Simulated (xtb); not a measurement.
The xtb input:
```
$ xtb mol.xyz --gfn 2 --chrg 1 --json

# file mol.xyz
6

C      1.25797872     0.12602999     0.41916556
C      0.09546177     0.00580433     0.03329170
C     -1.16600528    -0.11676867    -0.38853805
H      2.26494815     0.24117708     0.74906539
H     -1.66396864     0.70751037    -0.89936708
H     -1.72559073    -1.03908139    -0.23321361
```

Problem. What does this run give for the total energy, partial charges in atom order, HOMO-LUMO gap?

Solution. 
| Item | Result |
|---|---|
| total energy | -7.3175 Eh |
| partial charges in atom order | C1 0.10, C2 0.12, C3 0.08, H4 0.25, H5 0.23, H6 0.23 |
| HOMO-LUMO gap | 1.55 eV |
